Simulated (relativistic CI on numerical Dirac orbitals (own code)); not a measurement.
# Sensitivity of the levels of Cf XIII to α and to the nuclear radius

Method of calculation: Dirac-Coulomb-Breit CI, KLI orbitals optimised for each configuration, derivatives by finite differences, unscaled Slater integrals, QED left out (own radial code, finite nucleus).

CI space (outside the closed core [Xe] 4f14 5d10 6s2): 5f4 6p2, 5f5 7s. The list is cut by size and lacks configurations that can hold low levels.

With x = (α/α₀)² − 1 an excitation energy changes as ω = ω₀ + qx; K = 2q/ω₀ is the relative enhancement. Terms are leading LS components, so labels can repeat. The field-shift factor is F = δν/δ⟨r²⟩ for the transition from the lowest level.

Lowest level 5f4 6p2 5I_4.

```
       Level  ω₀ (cm⁻¹)  q (cm⁻¹)       K  F (GHz/fm²)
5f4 6p2 5I_5    13056.3     13270    2.03         3.45
5f4 6p2 3F_2    17662.3     -3105  -0.352        0.403
5f4 6p2 5I_6    22754.7     18060    1.59         5.57
5f4 6p2 5F_1    26167.6     11730   0.897         3.83
5f4 6p2 3G_4    26681.5      7459   0.559         3.65
5f4 6p2 5I_7    28876.8     16200    1.12         6.21
5f4 6p2 5F_3    30935.8     12140   0.785         4.64
5f4 6p2 5G_2    31588.4     12050   0.763         3.79
5f4 6p2 3K_8    33034.2     13390   0.811         6.25
5f4 6p2 5G_3    33129.5     11880   0.717         3.85
5f4 6p2 7P_2    34771.1     14480   0.833          5.5
5f4 6p2 3K_6    39907.9     20440    1.02         7.88
5f4 6p2 3G_5    40236.6     15480    0.77         6.31
```

At this charge energies of transitions that change n are usually good to better than 1 %, and those within a shell (Δn = 0) to a few per cent. Terms inside the open d or f shell come out 10 to 20 % too wide with unscaled integrals. Levels and lines within the n = 5 or 6 shells can be off by up to 10 % or somewhat more, and those that change n by about 2 %, since core polarisation is missing.
